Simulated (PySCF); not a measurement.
# Po³⁺: interval between two levels

Po³⁺ [Xe] 4f14 5d10 6s2 6p1 [2P3/2, M_J = 3/2] → Po³⁺ [Xe] 4f14 5d10 6s1 6p2 [4P5/2, M_J = 5/2], as a difference of total energies. Computed with PySCF 2.14 in x2c-SVPall-2c with one added diffuse shell each of s, p type (8s12p7d2f, 93 functions), with the two-component X2C-1e Hamiltonian. Correlated levels: [Kr] 4d10 4f14 frozen; the 22 highest virtual spinors dropped. "Screened" scales the spin-orbit matrix elements by Boettger's factors to mimic the two-electron term; Breit and QED terms are absent.

```tsv
method	interval between two levels (cm⁻¹)
GHF (spin-free)	78573
GMP2 (spin-free)	92028
GHF (screened spin-orbit)	70419
GMP2 (screened spin-orbit)	82719
```

The labels give the starting determinants; with spin-orbit coupling the two ends relaxed to ⟨J²⟩ = 3.76, ⟨L²⟩ = 2.21, ⟨S²⟩ = 0.96 and ⟨J²⟩ = 8.76, ⟨L²⟩ = 3.03, ⟨S²⟩ = 3.35.
